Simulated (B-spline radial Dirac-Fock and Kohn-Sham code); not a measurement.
**Subshell cross sections of Cm³⁺, photon energy Cr Kα (5414.7 eV)**

System: the Cm³⁺ ion, 1s2 2s2 2p6 3s2 3p6 3d10 4s2 4p6 4d10 4f14 5s2 5p6 5d10 5f6 6s2 6p6 7p1 (an excited configuration).

The run's input, task.json:

```json
{"items": [{
  "Z": 96,
  "q": 3,
  "cfg": [[1, 0, 2], [2, 0, 2], [2, 1, 6], [3, 0, 2], [3, 1, 6], [3, 2, 10], [4, 0, 2], [4, 1, 6], [4, 2, 10], [4, 3, 14], [5, 0, 2], [5, 1, 6], [5, 2, 10], [5, 3, 6], [6, 0, 2], [6, 1, 6], [7, 1, 1]],
  "A": 247,
  "rrms": 5.8153,
  "do": ["binding", "quiet", "photo", "scan"],
  "hv": [21.22, 53.5, 60, 100, 111.0, 132.0, 169.0, 1650.0, 2190.0, 2984.4, 4000, 5414.7, 64700.0, 80000, 100000, 103000.0]
}]}
```

Launch: `python xray_run.py task.json out`

Model: a relativistic central-field model (Hartree-Slater potential of the initial state, Latter tail, multipole expansion of the photon field, Dirac-Fock thresholds). Program: a B-spline atomic structure program. The asymmetry parameter β is from the dipole term alone. Kinetic energies are from the vacuum level. Open shells are spread statistically over j, without multiplet splitting.

```csv
subshell,electrons,binding (eV),kinetic (eV),σ (kb),β
3p3/2,4,4891.7,523.0,53.9,0.90
3d3/2,4,4271.8,1142.9,82.2,0.85
3d5/2,6,4056.9,1357.8,110,1.05
4s,2,1736.3,3678.4,4.91,1.71
4p1/2,2,1553.7,3861.0,6.38,1.65
4p3/2,4,1258.2,4156.5,15.0,1.64
4d3/2,4,969.0,4445.7,15.1,1.39
4d5/2,6,915.5,4499.2,20.1,1.36
4f5/2,6,532.9,4881.8,6.27,1.03
4f7/2,8,519.0,4895.7,7.66,1.00
5s,2,433.8,4980.9,1.44,1.74
5p1/2,2,358.6,5056.1,1.73,1.72
5p3/2,4,286.0,5128.7,3.77,1.70
5d3/2,4,172.7,5242.0,3.05,1.45
5d5/2,6,161.7,5253.0,4.02,1.39
5f5/2,2.57,44.02,5370.7,0.326,1.03
5f7/2,3.43,42.57,5372.1,0.392,0.99
6s,2,96.32,5318.4,0.318,1.75
6p1/2,2,71.00,5343.7,0.334,1.73
6p3/2,4,57.39,5357.3,0.677,1.71
7p1/2,0.33,22.35,5392.3,0.00894,1.73
7p3/2,0.67,20.42,5394.3,0.0190,1.72
```

Branching ratios of the spin-orbit partners (statistical value in brackets): 3d 1.34 (1.50), 4p 2.35 (2.00), 4d 1.33 (1.50), 4f 1.22 (1.33), 5p 2.18 (2.00), 5d 1.32 (1.50), 5f 1.20 (1.33), 6p 2.03 (2.00), 7p 2.13 (2.00).

Values without a named source are computed, but for edge energies of neutral atoms, which are taken from tables.
